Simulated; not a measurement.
# Worked example: CHBr2F + MgBr → CHBrF + MgBr2

Species: CHBr2F (dibromofluoromethane) `FC(Br)Br`, singlet; MgBr, doublet; CHBrF `F[CH]Br`, doublet; MgBr2 `[Br][Mg][Br]`, singlet. A radical takes Br: the energy is the difference in strength between the C–Br bond broken and the Mg–Br bond made.

Shapes, held fixed at every level: PBE0-D4/def2-TZVP. Programs: an electronic-structure code. The zero-point and thermal change to 298 K, harmonic and unscaled (PBE0-D4/def2-TZVP), is -3.7 kJ/mol.

At CCSD(T)/def2-TZVPP; 1 Eh = 2625.50 kJ/mol:

```
species   energy (Eh)
 CHBr2F  -5283.774106
   MgBr  -2772.569151
  CHBrF  -2711.003960
  MgBr2  -5345.384861
```

Q: Work out ΔH(298 K) of the reaction at this level.

A: 
1. Products less reactants: (-2711.003960) + (-5345.384861) − [(-5283.774106) + (-2772.569151)] = -0.045564 Eh = -119.6 kJ/mol.
2. With the thermal change: -119.6 + (-3.7) = -123.3 kJ/mol.

Other levels give -178.2 (HF/def2-SVP) to -88.5 kJ/mol (SPW92/def2-TZVPP). No measured value is set beside it here. Open shells run unrestricted unless RO is named. Relativity is left out for Br unless named. Correlated rows may include outer-core shells of Br, Mg, which these sets cover unevenly.

Time and hardware: 28 timed runs behind this (inputs of 2 to 5 atoms) took 0.55 to 59 s of wall time each (median 4.7 s), on 2 to 4 threads of Arm Neoverse V1 (where recorded). Some hosts were shared, so the times are rough. The program was a development build.
